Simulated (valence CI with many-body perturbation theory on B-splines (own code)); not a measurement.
**Cf65+: calculated level list**

Method: valence CI with perturbative core correlation (CI+MBPT): five valence electrons over a frozen Dirac-Fock core [Ar] 3d10, a basis of 9 s, 9 p, 8 d, 6 f, 3 g, 1 h functions for each j, with the one-electron correlation potential Σ1, the two-electron term Σ2, the three-electron term Σ3, Breit, model QED; selected CI, second order for the rest (own B-spline code, finite nucleus).

The last digits are not significant, and no measured levels were compared; by estimate large intervals hold to a few tenths of a per cent, small ones and those within an open d or f shell to about a per cent. Among the levels kept, up to 520 cm⁻¹ of a level comes from second order outside the variational space, and about a tenth of that is noise between levels of different J, which matters for small intervals.

Levels 46 to 59 of 59, with energies above the lowest level, (4s^2 4p1/2^2 4p3/2) J=3/2. "Leading %" is the weight of the configuration and term that name the level; weights of strongly mixed levels are sums over their largest components and can fall short. In the jj column 3d3/2^4 stands for four electrons in 3d with j = 3/2.

| No. | Configuration | Term | J | E (Ry) | Leading % | g | Second component | Leading jj |
| --- | --- | --- | --- | --- | --- | --- | --- | --- |
| 46 | 4s2 4p 4d2 | 4G° | 7/2 | 74.218 | 46 | 1.007 | 13 % 4s2 4p 4d2 2G° | 4s^2 4p1/2 4d3/2 4d5/2 (88 %) |
| 47 | 4s2 4p 4d2 | 2D° | 5/2 | 74.408 | 22 | 1.037 | 18 % 4s2 4p 4d2 4F° | 4s^2 4p1/2 4d3/2 4d5/2 (89 %) |
| 48 | 4s2 4p 4d2 | 2H° | 9/2 | 74.498 | 46 | 0.996 | 24 % 4s2 4p 4d2 2G° | 4s^2 4p1/2 4d3/2 4d5/2 (79 %) |
| 49 | 4s2 4p 4d2 | 4D° | 3/2 | 74.739 | 40 | 1.135 | 19 % 4s2 4p 4d2 2D° | 4s^2 4p1/2 4d3/2 4d5/2 (95 %) |
| 50 | 4s2 4p 4d2 | 4P° | 1/2 | 74.900 | 49 | 1.781 | 27 % 4s2 4p 4d2 4D° | 4s^2 4p1/2 4d3/2 4d5/2 (98 %) |
| 51 | 4s 4p4 | 4P | 3/2 | 75.955 | 79 | 1.560 | 14 % 4s 4p4 2D | 4s 4p1/2 4p3/2^3 (95 %) |
| 52 | 4s2 4p2 4f | 4G° | 7/2 | 76.077 | 31 | 1.028 | 12 % 4s2 4p2 4f 2G° | 4s^2 4p1/2 4p3/2 4f5/2 (57 %) |
| 53 | 4s2 4p2 4f | 4G° | 5/2 | 76.091 | 35 | 0.962 | 25 % 4s2 4p2 4f 2D° | 4s^2 4p1/2 4p3/2 4f5/2 (80 %) |
| 54 | 4s2 4p2 4f | 2G° | 7/2 | 76.159 | 46 | 0.988 | 10 % 4s2 4p 4d2 2F° | 4s^2 4p1/2 4p3/2 4f5/2 (74 %) |
| 55 | 4s2 4p2 4f | 4F° | 3/2 | 76.308 | 69 | 0.576 | 14 % 4s2 4p2 4f 2D° | 4s^2 4p1/2 4p3/2 4f5/2 (96 %) |
| 56 | 4s2 4p2 4f | 2F° | 5/2 | 76.314 | 26 | 1.002 | 11 % 4s2 4p 4d2 4F° | 4s^2 4p1/2 4p3/2 4f5/2 (50 %) |
| 57 | 4s 4p4 | 2D | 5/2 | 76.946 | 66 | 1.309 | 29 % 4s 4p4 4P | 4s 4p1/2 4p3/2^3 (95 %) |
| 58 | 4s2 4p 4d2 | 2P° | 3/2 | 76.964 | 20 | 1.194 | 19 % 4s2 4p 4d2 4D° | 4s^2 4p1/2 4d3/2 4d5/2 (70 %) |
| 59 | 4s2 4p2 4f | 2H° | 9/2 | 77.159 | 37 | 1.032 | 26 % 4s2 4p2 4f 4G° | 4s^2 4p1/2 4p3/2 4f5/2 (72 %) |

Where two levels of one J and parity lie close, their mixing, g and order are uncertain.

Timing: the run behind this needed 3.5 min of wall time on one thread of Arm Neoverse V2. The host was shared with other jobs, which can slow a run.
